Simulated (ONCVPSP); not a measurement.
**Building the ONCV potential for bismuth (Bi) (PBE, scalar-relativistic).**

bismuth, optimised norm-conserving Vanderbilt (ONCV), made with ONCVPSP 4.0.1 (PBE, scalar-relativistic). Core [Xe] 4f14, reference 5d10 6s2 6p2.5 (charge +0.5). Waves: 6s: rc 1.90 bohr, ncon 4, nbas 8, qcut 4.2 1/bohr, 2 projectors, debl 2.1 Ha; 6p: rc 2.15 bohr, ncon 5, nbas 10, qcut 4.1 1/bohr, 1 projector; 5d: rc 1.60 bohr, ncon 4, nbas 8, qcut 11 1/bohr, local. Local part: the d channel. Core correction: Teter function fitted to the true core (icmod 2), fcfact 0.4.

(1) Does this generation succeed?

Results:

(1) No. ONCVPSP 4.0.1 stopped with "ERROR pspot: first pseudo wave function has node, program will stop": the optimised pseudo-wave of the first projector has a node, so the radial equation cannot be inverted for a potential. It happened in the s channel.

Time and hardware: the ONCVPSP run behind this lasted 0.51 s of wall time on one thread (processor not recorded).
